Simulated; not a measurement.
Reactions of `O[Si](O)(O)Cl`.

Computed with an electronic-structure code on PBE0-D4/def2-TZVP structures; ΔE is electronic, products minus reactants. CBS: MP2 limit from def2 TZ/QZ plus the TZ coupled-cluster correction, frozen cores. This one scheme is used for every species, atoms too. DFT in def2-TZVPP. Open shells (•) are unrestricted, without spin–orbit coupling. Spin–orbit coupling would lower the free atoms: a little for Cl. def2 core potentials past Kr. For Ge, Te outer-core shells are correlated without core-valence functions, so the limit isn't a true one: a few kJ/mol of doubt a bond, and 10 to 20 or more in all where bonds break to atoms. Scalar relativity is left out up to krypton. One conformer a species, not always the lowest.

| reaction | ωB97X-V (kJ/mol) | CCSD(T)/CBS(def2) (kJ/mol) |
| --- | --- | --- |
| `O[Si](O)(O)Cl` + `C=CCCCl` → `O[Si](O)(Cl)Cl` + `C=CCCO` | 39 | 45 |
| `O[Si](O)(O)Cl` + `O[SiH2]C[TeH]` → `O[Si](O)(O)[TeH]` + `O[SiH2]CCl` | 92 | 100 |
| `O[Si](O)(O)Cl` + HCl → `O[Si](O)(Cl)Cl` + H₂O | 17 | 15 |
| `O[Si](O)(O)Cl` → Cl• + `O[Si](O)O`• | 510 | 512 |
| `O[Si](O)(O)Cl` + `[CH3][AlH][NH][SiH2]Cl` → `O[Si](O)(Cl)N[SiH2]Cl` + `[CH3][AlH][OH]` | -1 | 0 |
| `O[Si](O)(O)Cl` → `[OH]`• + `O[Si](O)Cl`• | 577 | 587 |
| `O[Si](O)(O)Cl` + `F[SiH2]Cl` → `O[Si](O)(Cl)[SiH](F)Cl` + H₂O | 129 | 129 |
| `O[Si](O)(O)Cl` + NH₃ → `N[Si](O)(O)O` + HCl | 37 | 36 |
| `O[Si](O)(O)Cl` + `[F][GeH2][Cl]` → `O[Si](O)(Cl)[GeH2][Cl]` + `OF` | 575 | 590 |
| `O[Si](O)(O)Cl` + `S[CH2][GeH2][Cl]` → `O[Si](O)(Cl)[GeH2][Cl]` + `OCS` | 181 | 193 |

Largest T1 diagnostic: 0.014, for `O[Si](O)O`•.

Wall times of runs on species here (2 to 13 atoms): PBE0-D4/def2-TZVPP single point (24 runs), 0.2 to 5.5 s each on 2 to 4 threads, plus one NVIDIA H100 GPU for 3 of the runs; PBE0-D4/def2-TZVP vibrational analysis (17 runs), 0.8 s to 2.8 min each on 2 to 4 threads. They ran on various AMD EPYC, Arm Neoverse and Intel Xeon processors (where recorded). Some hosts and some GPUs were shared, and the program was a development build.
